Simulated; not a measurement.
Gas-phase electronic energies from the program, PBE0-D4/def2-TZVP geometries. CBS: MP2 limit from def2 TZ/QZ plus the TZ coupled-cluster correction, frozen cores. This one scheme is used for every species. DFT in def2-TZVPP. B3LYP here is the variant with VWN-RPA as its local correlation; programs differ in this. def2 core potentials past Kr. For In outer-core shells are correlated without core-valence functions, which leaves a few kJ/mol of doubt a bond. Each species was taken in one conformer, which may not be the lowest.

Reaction (ligand exchange at the In–O bond): `C[O][In]([SH])[Cl]` + silanol → `[SiH3][O][In]([SH])[Cl]` + CH₃OH

```tsv
level	ΔE (kcal/mol)	difference from CCSD(T)/CBS
PBE-D4	-3.2	1.8
PBE0-D4	-4.5	0.5
B3LYP-D4	-4.3	0.7
ωB97X-V	-4.7	0.3
PBE	-3.0	2.0
r2SCAN	-3.8	1.2
B3LYP	-4.0	1.0
CCSD(T)/def2-TZVPP	-5.0	0.0
HF/def2-QZVPP	-7.1	-2.1
MP2/def2-QZVPP	-4.9	0.1
CCSD(T)/CBS	-5.0	0
```

Largest T1 diagnostic among the species: 0.015.

In def2-TZVPP, CCSD(T) changes the Hartree–Fock value by +2.0 kcal/mol (the triples alone add +0.4 kcal/mol) and MP2 changes it by +2.1 kcal/mol. From PBE to PBE0 (25 % exact exchange), in def2-TZVPP and without D4, ΔE moves by −1.3 kcal/mol.

CCSD(T)/CBS has its own doubt, a few kJ/mol and more with outer-core shells, so smaller differences from it don't rank the levels.

Wall-clock times of runs on species here (6 to 9 atoms): PBE-D4/def2-TZVPP single point (4 runs), 1.1 to 4.6 s each on 2 to 4 threads; CCSD(T)/def2-QZVPP single point, 87 s on 2 threads. They ran on AMD EPYC 7R13 or Arm Neoverse V2 (where recorded). Some hosts were shared, and the program was a development build.
